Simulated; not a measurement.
CH₆AlClOSi, SMILES [O]([Al]([CH3])[Cl])[SiH3]. Atoms are numbered in the order given.

```xyz
11

Al    -0.3503     0.4517     0.5597
Cl     0.5683     2.0354    -0.4925
C     -1.1648     0.7569     2.2899
H     -1.5980    -0.1639     2.7099
H     -1.9637     1.5138     2.2146
H     -0.4223     1.1493     3.0049
O     -0.3344    -1.0716    -0.1825
Si    -0.1089    -2.3421    -1.2162
H     -1.4304    -2.9027    -1.6220
H      0.6799    -3.4107    -0.5370
H      0.6253    -1.9074    -2.4406
```
Charge 0, spin multiplicity 1.

Geometry: B3LYP-D3(BJ)/def2-SVP. The structure was generated by enumeration; whether it is a known compound was not checked. Other conformers were not sampled.

Two levels are set side by side: PBE-D3(BJ)/def2-SVP and B3LYP-D3(BJ)/def2-SVP. Each level has its own optimised geometry; the coordinates shown are those of the second. Differences are taken from unrounded values.

| quantity | B3LYP-D3(BJ) | PBE-D3(BJ) | PBE-D3(BJ) minus B3LYP-D3(BJ) |
|---|---|---|---|
| mean bond length (Å) | 1.518 | 1.528 | 0.010 |
| bond Al1–Cl2 (Å) | 2.112 | 2.119 | 0.008 |
| bond Al1–C3 (Å) | 1.936 | 1.942 | 0.006 |
| bond Al1–O7 (Å) | 1.695 | 1.709 | 0.015 |
| bond O7–Si8 (Å) | 1.653 | 1.667 | 0.013 |
| bond C3–H4 (Å) | 1.101 | 1.108 | 0.007 |
| bond C3–H5 (Å) | 1.103 | 1.110 | 0.007 |
| bond C3–H6 (Å) | 1.103 | 1.110 | 0.007 |
| bond Si8–H9 (Å) | 1.492 | 1.505 | 0.013 |
| bond Si8–H10 (Å) | 1.492 | 1.505 | 0.013 |
| bond Si8–H11 (Å) | 1.492 | 1.506 | 0.014 |

Exact exchange shortens and stiffens bonds; PBE has none. Differences between two approximate levels are no errors against the true value.
